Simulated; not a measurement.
Results of a calculation; reference values are marked as such.
Isoelectronic series with 17 electrons, all held in the configuration [Ne] 3s2 3p5, which need not be the ground one along the series. Code: a radial shooting solver on a logarithmic mesh with Libxc functionals. Model: scalar-relativistic Kohn-Sham, r2SCAN, spin-unpolarised, spherical densities, finite nucleus; meta-GGA in the generalised Kohn-Sham scheme; Fermi nuclear charge, rms radius of each element as measured or else 0.836 A^(1/3) + 0.57 fm. Total energies (hartree) and mean radii <r> (bohr):

ion     E (hartree)      3p       3s
Cl       -461.58495   1.837    1.545
Ti5+     -846.74893  0.9959   0.9559
Co10+   -1355.11596  0.7008   0.6962
Ge15+   -1988.32379  0.5427   0.5479
Rb20+   -2748.69978  0.4430   0.4513
Mo25+   -3639.15288  0.3741   0.3831
Ag30+   -4663.20864  0.3235   0.3321
Te35+   -5825.06148  0.2847   0.2925
La40+    -7129.6890  0.2539   0.2607
Sm45+    -8582.9172  0.2289   0.2345
Ho50+   -10191.6801  0.2081   0.2126
Hf55+   -11964.0868  0.1905   0.1939
Ir60+   -13909.8720  0.1754   0.1777
Pb65+   -16040.4638  0.1624   0.1634
Fr70+   -18369.4601  0.1509   0.1508
U75+    -20913.7180  0.1408   0.1394
Bk80+   -23694.9660  0.1318   0.1291
No85+   -26737.2253  0.1236   0.1196
Bh90+   -30073.3024  0.1163   0.1109
Cn95+   -33743.3930  0.1096   0.1027
Ts100+  -37802.0956  0.1035  0.09504

Run times: 21 timed runs behind this took 0.08 to 0.1 s of wall time each (median 0.09 s), on one thread (processor not recorded).
